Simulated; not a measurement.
Coulomb parameter of the 6d shell of the hassium ion Hs+ in the model configuration [Rn] 5f14 6d6 7s1, as a second difference U = [E(n + 0.25) + E(n - 0.25) - 2 E(n)] / (0.25)^2 with all orbitals relaxed. "Bare": the charge of the atom changes with n. "Screened": the 7s shell takes up the change at fixed total charge, which measures U(6d,6d) + U(7s,7s) - 2 U(6d,7s). Calculated with a radial shooting solver on a logarithmic mesh with Libxc functionals: scalar-relativistic Kohn-Sham, r2SCAN, spin-unpolarised, spherical densities, finite nucleus; meta-GGA in the generalised Kohn-Sham scheme; Fermi nuclear charge, rms radius 5.97 fm (estimated from 0.836 A^(1/3) + 0.57 fm).

case                      configuration  E - E(n) (eV)
start                 [Rn] 5f14 6d6 7s1          0.000
bare +0.25         [Rn] 5f14 6d6.25 7s1         -2.992
bare -0.25         [Rn] 5f14 6d5.75 7s1          3.579
screened +0.25  [Rn] 5f14 6d6.25 7s0.75          0.480
screened -0.25  [Rn] 5f14 6d5.75 7s1.25         -0.465

U(bare) = 9.404 eV, U(screened by 7s) = 0.245 eV, against the Slater integral F0(6d,6d) = 12.433 eV with frozen orbitals.

Time and hardware: 5 timed runs behind this took 0.16 to 0.17 s of wall time each (median 0.17 s), on one thread (processor not recorded).
